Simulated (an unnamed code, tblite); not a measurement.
Cost and result up the ladder for GeMe(OiPr)3 (C10H24GeO3) (38 atoms). Charge 0, multiplicity 1. Geometry: r2SCAN-D4/def2-SVP.

Cartesian coordinates in Å:
```
Ge 0.972 -0.146 -0.530
C 2.394 0.174 -1.791
H 2.874 1.143 -1.598
H 2.001 0.158 -2.818
H 3.141 -0.625 -1.686
O 0.132 -1.605 -1.079
C -0.762 -2.318 -0.214
C -0.789 -3.758 -0.694
C -2.140 -1.670 -0.228
H -0.360 -2.289 0.818
H -1.156 -3.803 -1.732
H -1.449 -4.373 -0.061
H 0.223 -4.189 -0.669
H -2.080 -0.622 0.103
H -2.554 -1.683 -1.249
H -2.835 -2.207 0.438
O -0.130 1.250 -0.351
C -0.466 2.073 -1.469
C -1.065 3.353 -0.914
C -1.414 1.348 -2.416
H 0.460 2.333 -2.027
H -1.980 3.121 -0.345
H -1.323 4.054 -1.723
H -0.354 3.845 -0.233
H -0.978 0.399 -2.768
H -2.357 1.109 -1.897
H -1.647 1.971 -3.294
O 1.519 -0.467 1.122
C 1.338 0.452 2.208
C 2.443 0.169 3.210
C -0.053 0.291 2.804
H 1.438 1.491 1.835
H 2.363 -0.869 3.573
H 2.377 0.849 4.074
H 3.431 0.291 2.740
H -0.819 0.526 2.049
H -0.198 -0.745 3.153
H -0.195 0.970 3.660
```

The unnamed code on 2 threads of AMD EPYC 7R13 on a shared host and a share (18 GiB) of an NVIDIA H100 80GB HBM3; xTB runs through tblite on one thread. Times are rough, summed over both states, and most runs start from the orbitals of an earlier one. PBE0-D4/def2-TZVP serves as the yardstick here, not as an exact answer. The other state is a doublet.

The xTB rows come from tblite. Single mean-field runs in def2-TZVP are fitted with def2-universal-jkfit. HOMO above LUMO, or a gap near zero within one spin, warns that the state may not be the lowest or that an electron is smeared out.

Raw xTB energies of ions are shifted by several eV.

```
                          level  functions  wall time  vertical IE (eV)  difference from PBE0-D4/def2-TZVP (eV)                                     remarks
                       GFN2-xTB         85          –             12.93                                    3.83                                           –
                       GFN1-xTB        109          –             13.84                                    4.74                                           –
                   HF/def2-TZVP        595      8.4 s              8.52                                   -0.57                                           –
 PBE-D4/def2-TZVP (with forces)        595       11 s              8.39                                   -0.70  gap within one spin near zero (+1 doublet)
PBE0-D4/def2-TZVP (with forces)        595       13 s              9.10                                    0.00                                           –
```

Time and hardware (inputs of 38 atoms): PBE-D4/def2-TZVP single point in the unnamed code (2 runs), 3.8 to 7 s each on one NVIDIA H100 GPU, with 2 threads; PBE0-D4/def2-TZVP single point in the unnamed code (2 runs), 4.4 to 9 s each on one NVIDIA H100 GPU, with 2 threads. Each time covers all that its run computed. The machines and some GPUs were shared with other jobs. The unnamed code was a development build.
